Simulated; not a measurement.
Consider the ligand exchange at a B–C bond: `CCB(F)Cl` + NH₃ → `NB(F)Cl` + ethane.

Program: an electronic-structure code. Geometries: PBE0-D4/def2-TZVP. ΔE: electronic, gas phase. CCSD(T)/CBS adds triple-zeta CCSD(T) − MP2 to the extrapolated MP2 energy (def2 sets, frozen cores). This one scheme is used for every species. DFT in def2-TZVPP. HSE06 is defined as in plane-wave codes. One conformer a species, not always the lowest.

```csv
level,ΔE (kJ/mol),difference from CCSD(T)/CBS
B97M-V,-111.7,-2.6
HSE06-D4,-112.3,-3.2
PBE,-111.9,-2.8
r2SCANh,-115.0,-5.9
HSE06,-114.3,-5.2
RPA@PBE/def2-TZVPP,-107.9,1.2
SCS-MP2/def2-TZVPP,-113.8,-4.7
CCSD/def2-TZVPP,-112.4,-3.3
HF/def2-QZVPP,-123.9,-14.8
CCSD/CBS(def2),-110.9,-1.8
CCSD(T)/CBS,-109.1,0
```

Largest T1 diagnostic among the species: 0.011.

From BLYP to BHLYP (50 % exact exchange), in def2-TZVPP and without D4, ΔE moves by −4.2 kJ/mol. The D4 term adds +3.3 kJ/mol with B3LYP and +2.1 kJ/mol with PBE0; it sums over pairs of atoms, weighted by their polarisabilities, and B3LYP, whose exchange is more repulsive, gets the larger term. In def2-TZVPP, CCSD(T) changes the Hartree–Fock value by +13.6 kJ/mol (the triples alone add +1.9 kJ/mol) and MP2 changes it by +12.3 kJ/mol.

B3LYP here is the variant with VWN-RPA as its local correlation; programs differ in this.

CCSD(T)/CBS has its own doubt, a few kJ/mol and more with outer-core shells, so smaller differences from it don't rank the levels.

Wall times of runs on species here (4 to 10 atoms): PBE0-D4/def2-TZVPP single point (4 runs), 0.46 to 2.6 s each on 2 to 4 threads; HSE06-D4/def2-TZVPP single point, 4.2 s on 2 threads; CCSD(T)/def2-TZVPP single point (4 runs), 1.6 to 81 s each on 2 to 4 threads; CCSD(T)/def2-QZVPP single point (2 runs), 10 s to 4.8 min each on 2 threads. They ran on AMD EPYC 7R13 or Arm Neoverse V2 (where recorded). Some hosts were shared with other jobs. The program was a development build.
